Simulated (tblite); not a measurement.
Calculated harmonic vibrations of the isolated species, GFN2-xTB (tblite), most abundant isotopes, no scaling. This tight-binding method is rough: wavenumbers can miss measured ones by several per cent, in bad cases by 10 to 20. One conformer each. Open shells enter through the occupations alone, without spin polarisation, and single modes of such species can be off by tens of per cent. Thermal functions are those of the rigid rotor and harmonic oscillator, without mixing of conformers.

Question: Order these by their zero-point energy, highest first (kcal/mol).
A. `C(/C)(=C\C(F)=O)C(C)C`
B. `O=C(F)C1CCCCC1`
C. `O1CCC[C]1CC` [radical]
D. `c1c(ccc(c1)F)Cl`
E. `C1[C@@H](C)C[C@H](C(F)=O)C1`

Answer: B (106.3), E (105.6), A (103.3), C (98.3), D (50.2).

```csv
SMILES,atoms,mass (u),symmetry number,modes under 300 cm⁻¹,ZPE (kcal/mol),S translation (cal/(mol K)),S rotation,S vibration,S spin,S,Cp
O=C(F)C1CCCCC1,20,130.08,1,5,106.3,38.5,27.6,13.1,0.0,79.2,23.6
C[C@@H]1CC[C@@H](C(=O)F)C1,20,130.08,1,6,105.6,38.5,27.9,17.1,0.0,83.6,25.2
C/C(=C/C(=O)F)C(C)C,20,130.08,1,10,103.3,38.5,28.1,19.6,0.0,86.3,30.1
CC[C]1CCCO1,18,99.08,1,5,98.3,37.7,26.2,13.2,1.4,78.5,21.6
Fc1ccc(Cl)cc1,12,130.00,2,2,50.2,38.5,26.1,6.6,0.0,71.2,19.3
```

Entropies and Cp are for 200 K and 1 bar.

Cost: of two of the runs behind this (GFN2-xTB harmonic vibrations; inputs of 18 to 20 atoms), the shorter took 0.69 s of wall time and the longer 1.4 s, on one thread of Arm Neoverse V1 or Intel Xeon at 2.5 GHz. The hosts were shared with other jobs, which can slow a run.
